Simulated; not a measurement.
The gradient vanishes at this geometry of H4Si3 (point group Cs).

```xyz
7

Si    -0.5184     0.9840     0.0309
Si     1.2419    -0.3227     0.0900
Si    -2.5669    -0.0147    -0.2414
H     -0.1612     2.4327     0.1817
H      1.0728    -1.7985    -0.0451
H      2.6863     0.0434     0.2551
H     -1.7546    -1.3243    -0.2713
```
Charge 0, spin multiplicity 1.

Question: A frequency calculation with PBE/def2-TZVP, restricted follows. What does it show?

Answer: First-order saddle, 110i cm⁻¹. Vibrational wavenumbers (cm⁻¹): 110i, 101, 352, 404, 418, 439 (the lowest ones). The lowest imaginary mode moves mainly H6, H7, H4, H5. Stepping along it and relaxing lowers the energy by 10.5 kcal/mol: it rearranges (formed Si2–H7), and the point group is then C1 (minimum). Another start of this set ends 4.56 kcal/mol lower than the final point ([Si]1[SiH2][SiH2]1; Cs).
